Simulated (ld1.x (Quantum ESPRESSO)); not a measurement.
# Cutoff test, nobelium (No), PAW

```json
{
  "Element": "No",
  "Generator": "ld1.x (Quantum ESPRESSO) 7.5",
  "Type": "PAW",
  "Functional": "PBEsol",
  "Relativity": "scalar-relativistic",
  "Frozen core": "[Xe] 4f14 5d10 6s2",
  "Valence charge": "22",
  "Reference configuration": "5f14 6p6 7s2 7p0",
  "Partial waves": "7s (bound): rcut 2.85, rcutus 3.10 bohr; 7s channel at 4.1 Ry: rcut 2.85, rcutus 3.10 bohr; 6p (bound): rcut 2.05, rcutus 2.30 bohr; 7p (bound, empty): rcut 2.05, rcutus 2.30 bohr; 5f (bound): rcut 0.95, rcutus 1.15 bohr; 5f channel at -0.1 Ry: rcut 0.95, rcutus 1.15 bohr; 6d channel at 0.5 Ry: rc 2.90 bohr",
  "Local potential": "the d channel",
  "Core correction": "a·sin(br)/r model core inside 1.00 bohr",
  "Augmentation charge": "BESSEL, radius 0.80 bohr"
}
```

The pseudo-atom Hamiltonian at the reference potential is diagonalised in spherical Bessel functions j_l(qr) that vanish at 20 bohr, with q² up to the cutoff. All-electron valence levels (Ry): 7s -0.3055, 6p -1.8872, 7p -0.0552, 5f -0.4266.

**Question.** How do the lowest levels (Ry) of each channel move with the cutoff, and are there ghosts?

**Answer.**

```tsv
cutoff (Ry)	s #1	s #2	p #1	p #2	f #1	f #2	d #1	d #2	Σ f·Δε (mRy)
8	-0.8776	-0.3055	-1.8309	-0.0468	0.1021	0.2190	-0.0072	0.0727	7742.2
18	-1.0983	-0.3055	-1.8868	-0.0539	0.1021	0.2189	-0.0200	0.0688	7406.9
35	-1.0992	-0.3055	-1.8871	-0.0550	0.1021	0.2188	-0.0202	0.0688	7404.5
55	-1.0993	-0.3055	-1.8872	-0.0550	0.1019	0.2010	-0.0202	0.0688	7400.9
80	-1.0993	-0.3055	-1.8872	-0.0550	-0.3810	0.1022	-0.0202	0.0688	640.1
120	-1.0993	-0.3055	-1.8872	-0.0550	-0.4243	0.1022	-0.0202	0.0688	34.6
200	-1.0993	-0.3055	-1.8872	-0.0550	-0.4265	0.1022	-0.0202	0.0688	3.4
350	-1.0993	-0.3055	-1.8872	-0.0550	-0.4268	0.1022	-0.0202	0.0688	0.0
400	-1.0993	-0.3055	-1.8872	-0.0550	-0.4268	0.1022	-0.0202	0.0688	0.0
```

Result: ghost state, extra bound levels that the all-electron valence spectrum of the same l lacks: s at -15.0 eV (a true bound ghost makes a file unfit for plane-wave use); 10 mRy is reached at 160 Ry and 1 mRy at 260 Ry.

Test run stopped at test 3 of 7 (negative rho).

Timing: the run behind this took 2.6 s on one thread (processor not recorded).
